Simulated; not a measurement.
```yaml
crystal:
  periodic: [false, false, false]
  atoms:
    - {symbol: O, position_ang: [-1.476858, 0.170197, 0.207006]}
    - {symbol: C, position_ang: [-0.573192, 0.182137, 0.000489]}
    - {symbol: S, position_ang: [-0.019076, 1.084008, -0.134520]}
    - {symbol: B, position_ang: [-0.087495, -0.609468, -0.196530]}
    - {symbol: Si, position_ang: [1.222441, -0.685970, -0.166150]}
    - {symbol: H, position_ang: [-1.473298, 0.710545, 0.233162]}
    - {symbol: H, position_ang: [-0.357006, 1.704628, 0.607137]}
    - {symbol: H, position_ang: [-0.443241, -1.413777, -0.372863]}
    - {symbol: H, position_ang: [1.549959, 0.097674, 0.158266]}
    - {symbol: H, position_ang: [1.839714, -1.287228, -0.362173]}
basis:
  gaussian: {orbitals: def2-mTZVP, final_grid: {core_spheres: 20, valence_spheres: 16, degree: 47}}
total_charge: 1
magnetization: {spin_polarized: true, initial_magnetization: 1}
hamiltonian: {xc: {name: r2SCAN50}, dispersion: d3bjatm}
```

```sh
$ dft run in.yaml --threads 4 --pin off --events-out ev --progress --plain --max-ram 10444MiB
```

Output, abridged:

```
Functional definition: r2SCAN50
1114 factors; integrals over basis functions are off by at most 4.6e-4 eV
mean field evaluation 1: about -22396.7254 eV, gradient 1.1e2 eV
mean field evaluation 2: about -22300.6098 eV, gradient 1.6e2 eV
mean field evaluation 4: about -22440.5217 eV, gradient 9.5e0 eV
mean field evaluation 8: about -22441.2528 eV, gradient 8.3e-1 eV
mean field evaluation 16: about -22441.3973 eV, gradient 1.1e-1 eV
mean field evaluation 32: about -22441.3995 eV, gradient 1.2e-4 eV
mean field -22441.39954899 eV, -824.7062220986 hartree, gradient 3.5e-5 eV, S^2 0.772275; 4 other end points of the search recorded, 0 dependent functions left out
reference -22441.39955809 eV, -824.7062224327 hartree; 27, 26 occupied and 94, 95 virtual orbitals, 1114 factors
Total energy: -22441.50013255 eV, -824.7099184760 hartree
```

In this input the geometry is squeezed to about two thirds of its size. The calculation finished and met its thresholds. The result belongs to that input, not to the molecule as meant.
